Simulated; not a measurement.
Md97+, 4 electrons, occupied as [He] 2s2 (the NIST ground configuration).

Method: Dirac Kohn-Sham, PBE, spin-unpolarised, spherical densities, point nucleus; computed with a radial shooting solver on a logarithmic mesh with Libxc functionals.

Energy parts (hartree):
total: -15143.6033
kinetic: 22714.9675
electron-nucleus: -38065.5285
Hartree: 320.7434
exchange-correlation: -113.7856

Orbitals (lengths in bohr, moments of r in powers of bohr):
| orbital | occ. | eigenvalue (hartree) | <r> | small-component weight |
|---|---|---|---|---|
| 1s1/2 | 2 | -5918.616 | 0.01172 | 1.61e-01 |
| 2s1/2 | 2 | -1508.034 | 0.04690 | 4.09e-02 |
| 2p1/2 | 0 | -1493.026 | 0.03714 | 4.07e-02 |
| 2p3/2 | 0 | -1243.970 | 0.04788 | 3.37e-02 |
| 3s1/2 | 0 | -632.8367 | 0.1134 | 1.71e-02 |
| 3d3/2 | 0 | -552.2350 | 0.09971 | 1.49e-02 |
| 3d5/2 | 0 | -535.4548 | 0.1046 | 1.44e-02 |

The highest occupied level is 2s1/2 at -41036 eV. The density falls to 0.001 e/bohr^3 at r = 0.20 bohr. Summed over all electrons, <r^2> = 0.005739 bohr^2, which gives a Langevin (diamagnetic) susceptibility term of -0.00455 x 10^-6 cm^3/mol.

The calculation behind this needed 0.05 s of wall time on one thread (processor not recorded).
